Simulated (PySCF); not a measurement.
**Structure elucidation problem**

The spectra below were simulated for a compound C₆H₇FN₂Si.

1H NMR (300 MHz, computed): δ 7.78 (m, 1H), 7.28 (m, 1H), 5.71 (m, 2H), 5.09 (s, 3H).

13C{1H} NMR (computed): δ 147.7 (CH), 145.6 (CH), 120.9 (C), 101.7 (C), 87.9 (C), 74.3 (CH2).

How the numbers were obtained: GIAO PBE0/pcSseg-1 shieldings, coordinates at the GFN2-xTB level, in PySCF (one conformer, isolated molecule, relativity neglected, rapidly exchanging positions averaged).

δ = σ(ref) − σ, references computed at the same level: 1H (σref 31.72), 13C (σref 186.93) against TMS.

Task: Which of these isomers gave the spectra?
A. C[C@H](F)/C(C#N)=C(\[SiH3])C#N
B. FCC#Cc1cncn1[SiH3]
C. C=Cc1nccnc1[SiH2]F
D. N#C/C=C(\CC#N)C[SiH2]F
E. N#C/C=C(/CC#N)C[SiH2]F

Result: B. 

1. The formula gives 5 degrees of unsaturation (1 ring in the answer).
2. 6 carbon signals for 6 carbons: no two carbons are equivalent.
3. Carbon types of the structure: 3 × C, 2 × CH, 1 × CH2, leaving 3 H on heteroatoms.
4. δC 147.7: aromatic CH next to a ring nitrogen; the adjacent pyridine-type nitrogen withdraws density from it.
5. δC 145.6: aromatic CH between two ring heteroatoms.
6. δC 120.9: substituted aromatic carbon next to a ring nitrogen.
7. δC 101.7, 87.9: alkyne carbon; sp carbons lie upfield of alkene carbons because the cylindrical π system leaves one tensor component strongly shielded.
8. δC 74.3: propargylic sp3 CH2 bonded to F; pulled downfield by the heteroatom.

The others: N#C/C=C(/CC#N)C[SiH2]F has carbons computed at 166.5, 121.5, 120.4, 103.0, 28.7, 28.7, with a different DEPT pattern; N#C/C=C(\CC#N)C[SiH2]F has carbons computed at 166.0, 120.7, 120.7, 103.6, 29.9, 26.1, with a different DEPT pattern; C[C@H](F)/C(C#N)=C(\[SiH3])C#N would give 3 signals for carbon-bound and other non-exchanging H, not 4; C=Cc1nccnc1[SiH2]F would give 6 signals for carbon-bound and other non-exchanging H, not 4.

Splittings by 19F in the carbon and heteronuclear signals aren't shown, as no couplings were computed. Shifts are as computed. Against solution values, carbons near 30 ppm lie about +3 ppm off and those near 130 ppm about +5 ppm. Of 1309 compounds with measured shifts, 239 miss one by over three times the rms of a fit or turn the order of signals round; such compounds aren't used in these exercises. Multiplicities follow the n + 1 count of equivalent neighbours, as no J values were calculated; m marks all less simple cases, F and P coupling included.

Cost: 5 timed runs behind this (PBE0/pcSseg-1 NMR shielding; inputs of 17 atoms) took 72 to 88 s of wall time each (median 75 s), on one thread of Arm Neoverse N1. The hosts were shared with other jobs.
